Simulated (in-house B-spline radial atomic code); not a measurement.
Ts⁶⁺. Computed with a B-spline radial atomic code. Model: all-electron spherical atom, spin shells full or empty, radial basis limit, no spin-orbit coupling, Breit or QED, empty-state partial waves extrapolated as (l+1/2)^-4, RPA, G0W0 and static COHSEX of the highest shell as one setting changes (uncorrelated shells keep exact exchange).

Configuration taken from the isoelectronic series.

Empty levels are discrete states of a finite basis, so the steps are uneven.

Without the two-electron picture change, core correlation of heavy ions comes too large.

Given: element Ts; charge 6; filled core Rn; hamiltonian one-electron scalar X2C; mean-field start r2SCAN; highest l of empty states 9; nuclear rms radius 6.1289 fm; lowest nl shells left uncorrelated 14; highest mean-field shell 7s up; box radius 9.29 bohr.

Shell: 5f 7 7, 6d 5 5, 7s 1 0 (electrons up and down).

```csv
highest empty level kept (hartree),RPA correlation energy (hartree),G0W0 level (eV),G0W0 minus most complete (meV),COHSEX level (eV),linearised minus solved G0W0 (meV)
16.33,-1.7536,-90.908,243.8,-92.827,-11.2
32.67,-2.0088,-91.054,97.8,-93.208,-11.8
57.17,?,?,?,?,?
98,-2.2472,-91.129,22.4,-93.421,-12.2
163.33,-2.3006,-91.145,6.7,-93.469,-12.3
294,-2.3178,-91.15,2,-93.488,-12.3
490,-2.3217,-91.151,0.7,-93.492,-12.3
980,-2.3233,-91.151,0.3,-93.495,-12.3
1960,-2.3242,-91.152,0.1,-93.496,-12.3
4083.3,-2.3244,-91.152,0,-93.496,-12.3
9800,?,?,?,?,?
32667,-2.3244,-91.152,0,-93.496,-12.3
```

Problem. What follows for highest empty level kept = 9800?

Solution. RPA correlation energy -2.3244 hartree; G0W0 level -91.152 eV; G0W0 minus most complete 0 meV; COHSEX level -93.496 eV; linearised minus solved G0W0 -12.3 meV.

Problem. What follows for highest empty level kept = 57.17?

Solution. RPA correlation energy -2.1506 hartree; G0W0 level -91.103 eV; G0W0 minus most complete 48.3 meV; COHSEX level -93.348 eV; linearised minus solved G0W0 -12.1 meV.

Time and hardware: 12 timed runs behind this needed 2.8 to 3.8 s of wall time each (median 3.3 s), on one thread of Arm Neoverse N1. The hosts were shared, so the times are rough.
